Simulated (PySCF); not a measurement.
Isomers of CH10N2OSi2, one GFN2-xTB conformer each. Single-point energies are computed at PBE0/pcSseg-1 (PySCF, gas phase, no added dispersion term), electronic only.

Task: Rank them by PBE0/pcSseg-1 energy, lowest first (kcal/mol).
A. `[CH3:1][O:2][SiH2:3][SiH:4]([NH2:5])[NH2:6]` with C1–O2–Si3–Si4 54°, O2–Si3–Si4–N5 133°, Si3–Si4–N5–H -69° and 66°, Si3–Si4–N6–H -38° and -175°
B. `[CH3:1][O:2][Si:3]([NH2:4])([NH2:5])[SiH3:6]` with C1–O2–Si3–N4 61°, O2–Si3–N4–H 42° and 177°, O2–Si3–N5–H -57° and 77°

Result: B (0.0), A (13.1).

GFN2-xTB itself gives, in the same order: 3.8, 0.0. GFN2-xTB puts CO[SiH2][SiH](N)N lowest instead.

Task: Which frontier levels, dipoles and rotational constants go with these structures?

Result: 
```tsv
SMILES	HOMO (eV, PBE0/pcSseg-1)	LUMO (eV)	dipole (D)	A, B, C (MHz)
CO[Si](N)(N)[SiH3]	-7.27	0.50	1.58	2338, 1789, 1444
CO[SiH2][SiH](N)N	-6.74	-0.33	1.73	3693, 1227, 1088
```

Of two timed runs behind this (PBE0/pcSseg-1 NMR shielding; inputs of 16 atoms), the shorter took 16 s of wall time and the longer 20 s, on one thread of Arm Neoverse V1 or Arm Neoverse V2. The hosts were shared with other jobs, which can slow a run.
